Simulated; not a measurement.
The gradient vanishes at this geometry of H3O4Si.

```xyz
8

O     -0.5010     1.0923     1.4079
Si    -0.0448     0.1825     0.1180
O      0.2678    -1.2508     0.9034
O     -1.1592    -0.0973    -1.0574
O      1.2625     0.8344    -0.6340
H      0.9820    -1.2164     1.5622
H     -2.0363    -0.3889    -0.7645
H      1.2289     0.8442    -1.6037
```
Charge 0, spin multiplicity 2.

Q: Is this stationary point a minimum or a saddle point for PBE/def2-TZVP, unrestricted as run? Give the evidence from the Hessian.

A: Minimum. Vibrational wavenumbers (cm⁻¹): 125, 207, 212, 288, 313, 321, 327, 356, 734, 791, 809, 815 (the lowest ones). At this point <S²> = 0.75.
